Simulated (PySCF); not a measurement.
# `CS(=O)(=O)c1cccs1`, C5H6O2S2

Cartesian coordinates in Å; atom numbers follow the order of the lines, from 1:
```xyz
15

C    -1.850    0.660    0.484
S    -1.049   -0.542   -0.562
O    -1.509   -0.310   -1.926
O    -1.177   -1.843    0.085
C     0.656   -0.096   -0.494
C     1.597   -0.640    0.346
C     2.873   -0.051    0.154
C     2.859    0.917   -0.820
S     1.310    1.116   -1.525
H    -1.676    1.663    0.074
H    -2.919    0.408    0.447
H    -1.462    0.564    1.505
H     1.359   -1.438    1.051
H     3.770   -0.334    0.706
H     3.695    1.517   -1.177
```

Theory: PySCF, quadratic response CAM-B3LYP/aug-cc-pVDZ first hyperpolarisability, Taylor convention, gas phase. Geometry: PBE0-D3(BJ)/def2-SVP.

Q: Give the tensor of the second harmonic β(−2ω;ω,ω) at 1907 nm in the axes of these coordinates.

A: In au, Taylor convention; rows are the first index (the induced dipole):
```
      xx     yy     zz     xy     xz     yz
x  +45.4  -17.7  -34.2   -0.3  -31.0   +6.2
y   +1.1  -94.5  -30.2  -16.7   +5.5   -3.5
z  -32.1   -3.7  -33.7   +5.2  -33.4  -30.1
```
Norm of βᵢ = ⅓ Σⱼ (βᵢⱼⱼ + βⱼᵢⱼ + βⱼⱼᵢ): 142.2 au, hyper-Rayleigh value 60.5 au.

Timing: the PySCF run behind this (15 atoms in its input) took 71 s on one thread of Arm Neoverse V2, with a peak memory of 1.1 GiB. The host was shared, so the time is rough.
